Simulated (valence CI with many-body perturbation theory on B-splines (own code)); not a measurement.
Cf LXVIII: fill in the table

Computed by valence CI with perturbative core correlation (CI+MBPT): three valence electrons over a frozen Dirac-Fock core [Ar] 3d10, radial functions for each j: 11 s, 11 p, 10 d, 8 f, 5 g, 2 h, with the one-electron correlation potential Σ1 (screened to all orders), the two-electron term Σ2, the three-electron term Σ3, Breit, model QED; selected single and double excitations, second order for the rest, scaled by the run's own slope (own B-spline code, finite nucleus).

The last digits are not significant, and no measured levels were compared; by estimate large intervals hold to a few tenths of a per cent, small ones and those within an open d or f shell to about a per cent.

```
                     Level  E (Ry)
        (4s^2 4p1/2) J=1/2   0.000
        (4s 4p1/2^2) J=1/2       ?
        (4s^2 4p3/2) J=3/2       ?
(4s 4p1/2 4p3/2) J=3/2 [a]  43.531
    (4s 4p1/2 4p3/2) J=5/2       ?
(4s 4p1/2 4p3/2) J=3/2 [b]       ?
    (4s 4p1/2 4p3/2) J=1/2  45.961
        (4s^2 4d3/2) J=3/2  51.393
        (4s^2 4d5/2) J=5/2       ?
     (4p1/2^2 4p3/2) J=3/2  57.926
(4s 4p1/2 4d3/2) J=3/2 [a]  61.104
    (4s 4p1/2 4d3/2) J=5/2  62.037
    (4s 4p1/2 4d3/2) J=1/2  63.463
(4s 4p1/2 4d3/2) J=3/2 [b]  63.744
(4s 4p1/2 4d5/2) J=5/2 [a]  68.532
    (4s 4p1/2 4d5/2) J=7/2  69.284
(4s 4p1/2 4d5/2) J=5/2 [b]  69.928
    (4s 4p1/2 4d5/2) J=3/2       ?
     (4p1/2^2 4d3/2) J=3/2  75.138
        (4s^2 4f5/2) J=5/2  76.514
```

Levels are named by their leading jj configuration (3d3/2^4 stands for four electrons in 3d with j = 3/2), which in mixed levels can hold well under half, so a name can repeat and another be missing. Letters in brackets count levels of one name in rising energy.

(1) The levels stand in rising order. What does the calculation give for the missing energies?

## Answers

(1) (4s 4p1/2^2) J=1/2 12.241; (4s^2 4p3/2) J=3/2 32.882; (4s 4p1/2 4p3/2) J=5/2 44.507; (4s 4p1/2 4p3/2) J=3/2 [b] 45.765; (4s^2 4d5/2) J=5/2 57.746; (4s 4p1/2 4d5/2) J=3/2 70.101.

The run behind this took 88 s on one thread of Arm Neoverse V2. The host was shared, so the time is rough.
